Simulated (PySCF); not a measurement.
Geometry:
| atom | x (Å) | y (Å) | z (Å) |
| --- | --- | --- | --- |
| C1 | -2.587 | 0.071 | 1.203 |
| C2 | -1.588 | 0.449 | 0.220 |
| C3 | -0.756 | 0.773 | -0.609 |
| Ge4 | 0.591 | 1.275 | -1.843 |
| S5 | 2.474 | 1.662 | -0.736 |
| C6 | 2.621 | 0.089 | 0.167 |
| H7 | -2.145 | -0.556 | 1.993 |
| H8 | -3.404 | -0.500 | 0.736 |
| H9 | -3.024 | 0.961 | 1.683 |
| H10 | 0.231 | 2.592 | -2.545 |
| H11 | 0.773 | 0.131 | -2.858 |
| H12 | 2.812 | -0.753 | -0.513 |
| H13 | 1.718 | -0.110 | 0.762 |
| H14 | 3.478 | 0.196 | 0.846 |

Geometry: PBE0-D3(BJ)/def2-SVP; GIAO shifts from PySCF 2.14.0 with density-fitted response routines, gas phase, non-relativistic, averaged over equivalent atoms.

At PBE0/pcSseg-1 (173 basis functions, 47 s wall time on 1 thread of an Arm Neoverse N1, shared host):
```tsv
atoms	δ (ppm)
C2	113.1
C3	80.1
C6	14.6
C1	5.7
Ge4	-130.9
S5	-186.4
H10/H11	4.93
H12/H13/H14	2.02
H7/H8/H9	1.96
```

References, each an isolated molecule treated in the same way: TMS for 13C (184.41 ppm) and 1H (31.27 ppm); GeMe4 for 73Ge (1330.28 ppm); 33S (495.66 ppm) vs CS2.

Predict the values at HF/pcSseg-2 on the same geometry.

## Answers


```
      atoms  δ at HF/pcSseg-2  change
         C2             118.5    +5.4
         C3              82.1    +2.0
         C6              12.5    -2.1
         C1               4.5    -1.2
        Ge4            -121.9    +9.0
         S5            -208.1   -21.7
    H10/H11              4.47   -0.46
H12/H13/H14              2.04   +0.02
   H7/H8/H9              1.93   -0.03
```

Shifts are taken against calculated references (same method and geometry level): 13C (σref 191.47), 1H (σref 31.68) against TMS; 73Ge (σref 1492.80) against GeMe4; 33S (σref 522.21) vs CS2.

The largest change is at S5 (sulfur bonded to C, Ge). Cost: 362 basis functions, 86 s wall time on 1 thread of an Arm Neoverse N1, shared host. The order of the carbon signals is the same at both levels.

Relativistic effects, spin–orbit coupling among them, are left out; they matter for Ge and for the light atoms bonded to it.
